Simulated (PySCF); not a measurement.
Family: closo-carboranes with the two carbons farthest apart. Gas-phase values, no solvent. Each species was relaxed from one start; no search for lower structures was made at this level.

Method: PBE0-D3(BJ)/def2-SVP (PySCF). Excitations are Tamm–Dancoff values on a coarser integration grid. The basis has no diffuse functions, so Rydberg states are missing or too high.

```tsv
species	S1 excitation (TDA) (eV)	dipole moment (D)	LUMO (eV)	HOMO (eV)
closo-1,5-C2B3H5	6.36	0.00	-0.39	-8.74
closo-1,10-C2B8H10	6.39	0.00	-1.19	-8.87
closo-1,12-C2B10H12	7.75	0.00	-0.10	-9.15
```
